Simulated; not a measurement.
[Co(mal)2]2- (C6H4CoO8²⁻). Total charge -2; doublet. Geometry r2SCAN-D4/def2-SVP; atoms count from 1.

Cartesian coordinates in Å:
```
Co -0.003 0.001 -0.003
O -0.830 -1.381 -1.034
C -1.752 -2.170 -0.604
O -2.314 -3.039 -1.278
C -2.142 -1.979 0.876
C -2.526 -0.528 1.194
O -3.631 -0.262 1.671
O -1.608 0.348 0.937
H -1.250 -2.227 1.483
H -2.967 -2.657 1.137
O 1.602 -0.346 -0.943
C 2.524 0.527 -1.195
O 3.628 0.259 -1.671
C 2.146 1.979 -0.874
C 1.752 2.168 0.606
O 2.314 3.035 1.282
O 0.825 1.383 1.030
H 1.257 2.233 -1.483
H 2.975 2.654 -1.130
```

Single mean-field runs in def2-TZVP are fitted with def2-universal-jkfit. A multiply charged anion in the gas phase is held together partly by the finite basis. The charge -2 doublet is spin-contaminated (final ⟨S²⟩ up to 0.89, 0.75 for a pure state). The highest occupied level of the charge -2 doublet lies above zero (up to 0.47 eV). It is a level of β spin, whose loss leaves a triplet; that state wasn't run at this geometry and level. The electron is either unbound and held by the finite basis, or the level is raised by self-interaction error. At PBE0-D4/def2-TZVP a quartet of charge -2 lies 0.36 eV below the doublet, each at its own geometry.

Q: Estimate the Mulliken populations from the PBE0/def2-TZVP orbitals of the program.

A: 
```
atom  charge (e)  spin (α − β)  d electrons
 Co1        0.43          1.06         7.60
  O2       -0.37         -0.01            –
  C3        0.23          0.00            –
  O4       -0.47          0.00            –
  C5       -0.14          0.00            –
  C6        0.24          0.00            –
  O7       -0.46          0.00            –
  O8       -0.38         -0.02            –
  H9        0.07          0.00            –
 H10        0.05          0.00            –
 O11       -0.38         -0.02            –
 C12        0.24          0.00            –
 O13       -0.46          0.00            –
 C14       -0.14          0.00            –
 C15        0.23          0.00            –
 O16       -0.47          0.00            –
 O17       -0.37         -0.01            –
 H18        0.07          0.00            –
 H19        0.06          0.00            –
```
Mulliken values and Mayer orders depend strongly on the basis.

Q: Where does the spin sit?

A: Summed by element: Co 1.06, O -0.06, C 0.00, H 0.00, of 1 unpaired in all. Largest on single atoms: Co1 1.06, O11 -0.02, O8 -0.02.

Q: And the Mayer bond orders between bonded heavy atoms (over 0.3)?

A: Co1–O2 0.57 (1.91 Å); Co1–O8 0.60 (1.89 Å); Co1–O11 0.60 (1.89 Å); Co1–O17 0.57 (1.91 Å); O2–C3 1.48 (1.29 Å); C3–O4 1.99 (1.23 Å); C3–C5 0.95 (1.54 Å); C5–C6 0.95 (1.53 Å); C6–O7 2.00 (1.23 Å); C6–O8 1.45 (1.29 Å); O11–C12 1.45 (1.29 Å); C12–O13 2.00 (1.23 Å); C12–C14 0.95 (1.53 Å); C14–C15 0.95 (1.54 Å); C15–O16 1.99 (1.23 Å); C15–O17 1.48 (1.29 Å).
